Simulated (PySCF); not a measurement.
# Circular dichroism: `[C@@H]1(OC=O)[C@@H](O)[C@@H]1F`, C4H5FO3

Molfile (atoms numbered from 1):
```
C4H5FO3
     RDKit          3D

 13 13  0  0  0  0  0  0  0  0999 V2000
    2.1601    0.9414   -0.1236 O   0  0  0  0  0  0  0  0  0  0  0  0
    2.1430   -0.2036    0.2150 C   0  0  0  0  0  0  0  0  0  0  0  0
    1.1188   -1.0418    0.1031 O   0  0  0  0  0  0  0  0  0  0  0  0
   -0.0495   -0.5204   -0.4817 C   0  0  2  0  0  0  0  0  0  0  0  0
   -0.7941    0.5978    0.2208 C   0  0  1  0  0  0  0  0  0  0  0  0
   -1.3958    1.5917   -0.5209 O   0  0  0  0  0  0  0  0  0  0  0  0
   -1.3802   -0.7793    0.1732 C   0  0  2  0  0  0  0  0  0  0  0  0
   -1.4143   -1.4938    1.3222 F   0  0  0  0  0  0  0  0  0  0  0  0
    2.9877   -0.7394    0.6752 H   0  0  0  0  0  0  0  0  0  0  0  0
   -0.0249   -0.5103   -1.5663 H   0  0  0  0  0  0  0  0  0  0  0  0
   -0.3840    0.9011    1.1819 H   0  0  0  0  0  0  0  0  0  0  0  0
   -0.7301    2.2469   -0.7683 H   0  0  0  0  0  0  0  0  0  0  0  0
   -2.2411   -0.9901   -0.4482 H   0  0  0  0  0  0  0  0  0  0  0  0
  1  2  2  0
  2  3  1  0
  3  4  1  0
  4  5  1  0
  5  6  1  0
  5  7  1  0
  7  8  1  0
  7  4  1  0
  2  9  1  0
  4 10  1  6
  5 11  1  1
  6 12  1  0
  7 13  1  6
M  END
```

Theory: PySCF, TDDFT BHandHLYP/def2-SVPD circular dichroism and optical rotation, one conformer, gas phase. Geometry: GFN2-xTB.

The molecule is flexible and this is one conformer; a measurement averages over conformers. States above about 9.5 eV (minus the energy of the highest occupied orbital) lie near or above the ionisation threshold and depend on the basis.

Question: Assign R or S to each stereocentre.

Answer: C4 R, C5 R, C7 S.

Question: Which excitations and rotatory strengths does the calculation give?

Answer: Rotatory strengths R in 10⁻⁴⁰ esu² cm², velocity form and length form (origin at the centre of mass); f in length form.
| state | E (eV) | λ (nm) | f | R (velocity) | R (length) | main |
| --- | --- | --- | --- | --- | --- | --- |
| 1 | 6.11 | 203 | 0.002 | -2.1 | -2.1 | HOMO−2→LUMO 0.68, HOMO−1→LUMO 0.22 |
| 2 | 7.59 | 163 | 0.006 | -17.7 | -17.3 | HOMO→LUMO+1 0.67, HOMO→LUMO+2 0.14 |
| 3 | 7.66 | 162 | 0.014 | +2.7 | +1.6 | HOMO→LUMO 0.85 |
| 4 | 8.09 | 153 | 0.001 | +0.1 | +0.1 | HOMO−1→LUMO+1 0.34, HOMO−1→LUMO+2 0.23 |
| 5 | 8.18 | 152 | 0.019 | -48.3 | -48.7 | HOMO→LUMO+2 0.41, HOMO→LUMO+3 0.20 |
| 6 | 8.43 | 147 | 0.039 | +21.3 | +22.9 | HOMO−1→LUMO 0.49, HOMO−2→LUMO 0.19 |
| 7 | 8.75 | 142 | 0.020 | +11.1 | +11.0 | HOMO−1→LUMO+1 0.36, HOMO−1→LUMO+2 0.30 |
| 8 | 8.91 | 139 | 0.026 | -11.2 | -10.0 | HOMO→LUMO+3 0.45, HOMO→LUMO+4 0.26 |
| 9 | 9.07 | 137 | 0.008 | +10.0 | +11.4 | HOMO→LUMO+4 0.26, HOMO−2→LUMO+1 0.11 |
| 10 | 9.11 | 136 | 0.031 | -2.8 | -2.1 | HOMO−1→LUMO+3 0.22, HOMO→LUMO+4 0.20 |
| 11 | 9.20 | 135 | 0.046 | +43.4 | +44.4 | HOMO−3→LUMO 0.53, HOMO−1→LUMO 0.11 |
| 12 | 9.29 | 133 | 0.024 | +13.5 | +13.6 | HOMO→LUMO+5 0.37, HOMO→LUMO+4 0.18 |
| 13 | 9.42 | 132 | 0.006 | -6.8 | -7.5 | HOMO−1→LUMO+4 0.53, HOMO−1→LUMO+3 0.15 |
| 14 | 9.46 | 131 | 0.028 | +7.5 | +8.8 | HOMO−2→LUMO+1 0.46, HOMO−1→LUMO+2 0.16 |
| 15 | 9.64 | 129 | 0.025 | -54.4 | -53.3 | HOMO−2→LUMO+2 0.37 |
| 16 | 9.73 | 127 | 0.008 | -9.4 | -9.9 | HOMO−1→LUMO+5 0.36, HOMO−1→LUMO+4 0.22 |

Among the states computed, the strongest CD band (largest |R|) is state 15. The largest dissymmetry factor in size, g = 4R/(D+G), with D and G the electric and magnetic dipole strengths, is -0.033 for state 2 (velocity form, f = 0.006), among bands with |R| over 0.5. The mirror image has the same energies and oscillator strengths and all R with the opposite sign.

Timing: a run of the PySCF calculation behind this (13 atoms in its input) took 85 s on one thread of Arm Neoverse V1, with a peak memory of 0.85 GiB. The host was shared with other jobs.
